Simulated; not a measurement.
The neptunium ion Np30+, 63 electrons, occupied as [Kr] 4d10 4f14 5s2 7d1 (not the ground configuration).

All-electron calculation, scalar-relativistic Kohn-Sham, BLYP, spin-polarised, spherical densities, point nucleus; open shells are filled with parallel spins first (spin-orbit coupling, left out, can overturn this in heavy ions). Program: a radial shooting solver on a logarithmic mesh with Libxc functionals.

Energy parts (eV):
total: -771459.54
kinetic: 914776.95
electron-nucleus: -1902779.13
Hartree: 228741.57
exchange-correlation: -12198.92

Orbitals (lengths in bohr, moments of r in powers of bohr; <r^-3> diverges for s and p1/2):
| orbital | occ. | eigenvalue (eV) | <r> | <r^4> | <r^2> | <r^-3> |
|---|---|---|---|---|---|---|
| 1s up | 1 | -120141.9 | 0.01341 | 1.840e-07 | 0.0002532 | - |
| 1s down | 1 | -120141.9 | 0.01341 | 1.840e-07 | 0.0002532 | - |
| 2s up | 1 | -23275.91 | 0.05631 | 0.00002505 | 0.003777 | - |
| 2s down | 1 | -23275.81 | 0.05631 | 0.00002505 | 0.003777 | - |
| 2p up | 3 | -19402.96 | 0.05266 | 0.00002311 | 0.003401 | 49840 |
| 2p down | 3 | -19402.88 | 0.05266 | 0.00002311 | 0.003401 | 49840 |
| 3s up | 1 | -6537.160 | 0.1452 | 0.0008793 | 0.02415 | - |
| 3s down | 1 | -6537.117 | 0.1452 | 0.0008793 | 0.02415 | - |
| 3p up | 3 | -5464.601 | 0.1497 | 0.001057 | 0.02601 | 12180 |
| 3p down | 3 | -5464.554 | 0.1497 | 0.001057 | 0.02601 | 12180 |
| 3d up | 5 | -4556.777 | 0.1361 | 0.0008143 | 0.02164 | 1341 |
| 3d down | 5 | -4556.705 | 0.1361 | 0.0008143 | 0.02164 | 1341 |
| 4s up | 1 | -2290.718 | 0.3120 | 0.01711 | 0.1097 | - |
| 4s down | 1 | -2290.634 | 0.3120 | 0.01711 | 0.1097 | - |
| 4p up | 3 | -1936.816 | 0.3353 | 0.02344 | 0.1274 | 3297 |
| 4p down | 3 | -1936.727 | 0.3353 | 0.02343 | 0.1274 | 3297 |
| 4d up | 5 | -1589.138 | 0.3450 | 0.02812 | 0.1365 | 335.8 |
| 4d down | 5 | -1589.028 | 0.3449 | 0.02811 | 0.1365 | 335.8 |
| 4f up | 7 | -1225.069 | 0.3341 | 0.02813 | 0.1291 | 77.33 |
| 4f down | 7 | -1224.956 | 0.3340 | 0.02810 | 0.1290 | 77.35 |
| 5s up | 1 | -1084.142 | 0.6003 | 0.2180 | 0.4012 | - |
| 5s down | 1 | -1083.596 | 0.5996 | 0.2167 | 0.4003 | - |
| 7d up | 1 | -354.4360 | 1.683 | 13.15 | 3.169 | 29.01 |

The highest occupied level is 7d up at -354.44 eV. The density falls to 0.001 e/bohr^3 at r = 2.67 bohr. Summed over all electrons, <r^2> = 8.575 bohr^2, which gives a Langevin (diamagnetic) susceptibility term of -6.79 x 10^-6 cm^3/mol. Spin moment in Bohr magnetons: 1.

The calculation behind this took 0.33 s on one thread (processor not recorded).
